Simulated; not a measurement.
Results of a calculation; reference values are marked as such.
Exchange energies: the exact (Fock) value of the Kohn-Sham orbitals and density-functional approximations, as 100 (|E| - |E exact|)/|E exact|, negative where the magnitude is too small. Species: Og [Rn] 5f14 6d10 7s2 7p6; Sc3+ [Ar]; Tl2+ [Xe] 4f14 5d10 6s1. Level of theory: non-relativistic Kohn-Sham, exchange-only PBE, spin-polarised, spherical densities, point nucleus (a radial shooting solver on a logarithmic mesh with Libxc functionals). Every spin shell is full or empty, so the densities are truly spherical. Functionals are evaluated on that one density, not self-consistently.

[
 {"functional": "exact (hartree)", "Og": "-645.688", "Sc3+": "-37.2906", "Tl2+": "-351.643"},
 {"functional": "LDA", "Og": "-3.22", "Sc3+": "-7.36", "Tl2+": "-3.78"},
 {"functional": "PW91", "Og": "0.00", "Sc3+": "-0.13", "Tl2+": "+0.04"},
 {"functional": "WC", "Og": "-0.56", "Sc3+": "-1.46", "Tl2+": "-0.62"},
 {"functional": "AM05", "Og": "-3.09", "Sc3+": "-6.51", "Tl2+": "-3.58"},
 {"functional": "APBE", "Og": "+0.14", "Sc3+": "+0.50", "Tl2+": "+0.24"},
 {"functional": "revTPSS", "Og": "-0.90", "Sc3+": "-0.58", "Tl2+": "-0.90"},
 {"functional": "SCAN", "Og": "-0.09", "Sc3+": "+0.29", "Tl2+": "+0.05"},
 {"functional": "r2SCAN", "Og": "-0.30", "Sc3+": "0.00", "Tl2+": "-0.18"},
 {"functional": "Tao-Mo", "Og": "-0.85", "Sc3+": "-0.28", "Tl2+": "-0.83"},
 {"functional": "MVS", "Og": "-0.02", "Sc3+": "-0.18", "Tl2+": "+0.08"}
]

Run times: 3 timed runs behind this needed 0.14 to 0.4 s of wall time each, on one thread (processor not recorded).
